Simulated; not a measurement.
Results at the PBE0-D4/def2-TZVP geometry: LUMO energy (PBE/def2-TZVPP) 0.29 eV; HOMO energy (ωB97M-V/def2-TZVPP) -10.38 eV; HOMO–LUMO gap (PBE/def2-TZVPP) 7.10 eV.

**Question.** Which molecule gave them?
A. `C[C@@H]1CCC[C@@H](C)C1`
B. `[O]=[Sn]`
C. `C=CCCCCCC`
D. `CC[C@@H]1CCC[C@H]1C`

**Answer.** A. The others give `CC[C@@H]1CCC[C@H]1C`: 0.42, -10.70, 7.53; `C=CCCCCCC`: -0.67, -9.60, 5.54; `[O]=[Sn]`: -2.93, -9.85, 3.47.

Wall-clock times of runs on species here: PBE0-D4/def2-TZVP relaxation (4 runs), 3.1 to 35 s each. They ran on 2 to 4 threads of AMD EPYC 7R13, plus one NVIDIA H100 GPU for 3 of the runs. Shared hosts and GPUs; development build.
